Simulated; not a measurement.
An input meant for BPH₃F₃ (charge 0, singlet; scaled by 0.92).

```yaml
crystal:
  periodic: [false, false, false]
  atoms:
    - {symbol: B, position_ang: [-0.003480, 0.006932, -0.896149]}
    - {symbol: P, position_ang: [0.001836, -0.007979, 0.627798]}
    - {symbol: H, position_ang: [0.423378, 0.563145, 1.216438]}
    - {symbol: H, position_ang: [0.371143, -0.704771, 1.214225]}
    - {symbol: H, position_ang: [-0.782094, 0.021665, 1.220326]}
    - {symbol: F, position_ang: [0.851033, -0.032450, -1.115810]}
    - {symbol: F, position_ang: [-0.390778, 0.661758, -0.945810]}
    - {symbol: F, position_ang: [-0.471344, -0.607028, -1.118650]}
basis:
  gaussian: {orbitals: "6-31G*", final_grid: {core_spheres: 8, valence_spheres: 7, degree: 23}}
hamiltonian: {xc: {name: B2PLYP}}
accuracy: high
scf: {omitted_lower_state_checks: [starts]}
output: {forces: true}
```

```sh
$ dft run in.yaml --threads 4 --pin off --events-out ev --progress --plain --max-ram 3916MiB
```

It prints (some lines left out):

```
Functional definition: B2PLYP
1804 factors; integrals over basis functions are off by at most 4.1e-9 eV
mean field evaluation 1: about -18034.0049 eV, gradient 7.8e1 eV
mean field evaluation 2: about -18034.9698 eV, gradient 7.8e1 eV
mean field evaluation 4: about -18043.2262 eV, gradient 4.1e0 eV
mean field evaluation 8: about -18043.2691 eV, gradient 2.3e-1 eV
mean field evaluation 16: about -18043.2692 eV, gradient 7.1e-5 eV
mean field -18043.26919117 eV, -663.0779126083 hartree, gradient 2.2e-8 eV, S^2 0.000000; 0 other end points of the search recorded, 0 dependent functions left out
9 core orbitals not correlated: weight in the atoms' cores, before any rotation towards them, 0.997 or more for the frozen orbitals, at most 0.001 for the correlated occupied ones
reference -18043.26921184 eV, -663.0779133679 hartree; 16, 16 occupied and 60, 60 virtual orbitals, 1804 factors
second order -21.27661119 eV of doubles, -0.00000000 eV of singles
Total energy: -18049.01389686 eV, -663.2890266486 hartree
Atom 0 at    -0.003480     0.006932    -0.896149 Å, force    92.932291   -49.394885    55.162714 eV/Å
Atom 1 at     0.001836    -0.007979     0.627798 Å, force    -3.915602    -8.318013   -25.335518 eV/Å
Atom 2 at     0.423378     0.563145     1.216438 Å, force    19.523773    27.303495    25.306073 eV/Å
Atom 3 at     0.371143    -0.704771     1.214225 Å, force    11.503439   -22.596927    18.166730 eV/Å
Atom 4 at    -0.782094     0.021665     1.220326 Å, force   -25.459636     1.014384    17.282720 eV/Å
Atom 5 at     0.851033    -0.032450    -1.115810 Å, force   119.449490    -4.803657   -28.282032 eV/Å
Atom 6 at    -0.390778     0.661758    -0.945810 Å, force  -110.223763   217.601978   -12.334952 eV/Å
Atom 7 at    -0.471344    -0.607028    -1.118650 Å, force  -103.809991  -160.806374   -49.965734 eV/Å
Dipole moment:    -0.087271     0.103162     0.017314 e Å
Checks for a lower state left out: starts
```

In this input the geometry is squeezed to about two thirds of its size. Self-consistency was reached. The result belongs to that input, not to the species as meant.

The 6-31G sets use Cartesian d functions. Correlated methods freeze 9 core orbitals.

Run time: the run behind this (8 atoms in its input) took 3.8 s of wall time on 4 threads of Arm Neoverse V1. The host was shared, so the time is rough. The program was a development build.
